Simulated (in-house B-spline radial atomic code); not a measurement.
## Response and correlation of Lv70+

Closed shell [Kr] 4d10. Computed with a B-spline radial code for spherical atoms: Dirac-Hartree-Fock, relativistic RPA (time-dependent Dirac-Hartree-Fock) for the response and second-order many-body perturbation theory for correlation, no-pair Dirac-Coulomb Hamiltonian, finite nucleus.

The configuration is carried over from the isoelectronic series.

Command:
```bash
python run_mb.py task.json out
```
Settings (nuclear radius in fm, box in bohr, cutoff in hartree):
```
basis_form          2
Z                   116
core_configuration  [Kr] 4d10
rms_radius          6.12259
mass_number         293
speed_of_light      137.036
box_radius          1.487
lmax                7
intervals           54
virtual_cutoff      336400.0
```

Run time, properties included: 9.7 s on 1 thread of Intel(R) Xeon(R) 6975P-C, on a shared host.

| multipole (bohr³, bohr⁵, bohr⁷) | uncoupled | coupled RPA |
| --- | --- | --- |
| dipole | 0.0084887 | ? |
| quadrupole | 0.00028931 | 0.00029391 |
| octupole | 2.7067e-05 | 2.8563e-05 |

Problem. What is the coupled dipole polarisability?

Solution. 0.0074425 atomic units, -12 % against the uncoupled value.

Problem. Which subshells carry the dipole polarisability?

Solution. 4d5/2 60.7 %, 4d3/2 32.6 %, 4p3/2 4.6 %.

Problem. What does the dipole shielding factor come to?

Solution. The dipole shielding factor is 0.398, against the exact N/Z = 46/116 = 0.397 of the non-relativistic theorem.

Dipole polarisability at imaginary frequency:

```tsv
u (Eh)	α(iu) (bohr³)
0	0.007443
12	0.006038
29.9	0.003514
59.8	0.001891
89.7	0.001256
120	0.000908
179	0.0005543
239	0.0003742
299	0.0002702
419	0.0001598
598	8.827e-05
897	4.311e-05
1200	2.53e-05
1790	1.195e-05
2990	4.47e-06
5980	1.153e-06
```

Problem. What dispersion coefficients follow for two such ions (the dispersion part alone)?

Solution. C6 = (3/π)∫α(iu)²du = 0.001277 hartree·bohr⁶ and C8 = 0.0003705 hartree·bohr⁸.

Lowest J = 1 odd-parity excitations:

```json
{"energy (eV)": "405.35", "oscillator strength": "0.00579", "leading channel": "4d5/2 → f5/2", "weight": "0.976"}
{"energy (eV)": "499.37", "oscillator strength": "0.663", "leading channel": "4d5/2 → f7/2", "weight": "0.856"}
{"energy (eV)": "637.07", "oscillator strength": "2.03", "leading channel": "4d3/2 → f5/2", "weight": "0.922"}
{"energy (eV)": "1615.9", "oscillator strength": "0.704", "leading channel": "4d3/2 → p1/2", "weight": "1.0"}
{"energy (eV)": "1873.6", "oscillator strength": "1.53", "leading channel": "4p3/2 → s1/2", "weight": "0.721"}
{"energy (eV)": "1903.8", "oscillator strength": "0.00505", "leading channel": "4d5/2 → p3/2", "weight": "0.721"}
{"energy (eV)": "2075.8", "oscillator strength": "0.0565", "leading channel": "4d3/2 → p3/2", "weight": "0.999"}
{"energy (eV)": "2346.7", "oscillator strength": "0.0343", "leading channel": "4d5/2 → f5/2", "weight": "0.979"}
```

Second-order correlation energy by the highest angular momentum of the excited pair (hartree): s -0.0671, p -0.3669, d -0.6634, f -1.499, g -0.439, h -0.1926, i -0.08712, k -0.04444.

Problem. What is the second-order correlation energy at the partial-wave limit?

Solution. The listed waves sum to -3.3592 hartree; extrapolating the increments as (l + 1/2)⁻⁴ gives -3.45 hartree, -2.04 eV per electron.
